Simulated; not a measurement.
Frontier orbitals of C₂H₅BrClGa (`C[CH2][Ga]([Cl])[Br]`).

The species carries charge 0 and has multiplicity 1. Correlated methods include outer-core shells of Br, Ga, which these sets cover unevenly. Scalar relativity is left out up to krypton. Geometry: relaxed with PBE0-D4/def2-TZVP. It is one conformer, not always the lowest. Basis def2-TZVPP.

Orbital energies of one run (eV). Highest occupied ones, from the top: -6.80, -7.08, -7.15, -7.81, -7.88, -8.52, -8.83, -9.57, -10.25, -11.21, -11.31, -15.39, -18.67, -18.86. Empty: -1.95, -1.73, 0.17, 0.71, 1.62, 1.83.

Which functional gave them?
A. r2SCAN
B. BLYP
C. r2SCAN0
D. CAM-B3LYP

B. HOMO energies: BLYP -6.80, r2SCAN -7.27, r2SCAN0 -8.40, CAM-B3LYP -9.50 eV.

Wall-clock time of a run on this molecule: PBE0-D4/def2-TZVP vibrational analysis, 5 min. It ran on 4 threads of Arm Neoverse V1. Shared host; development build.
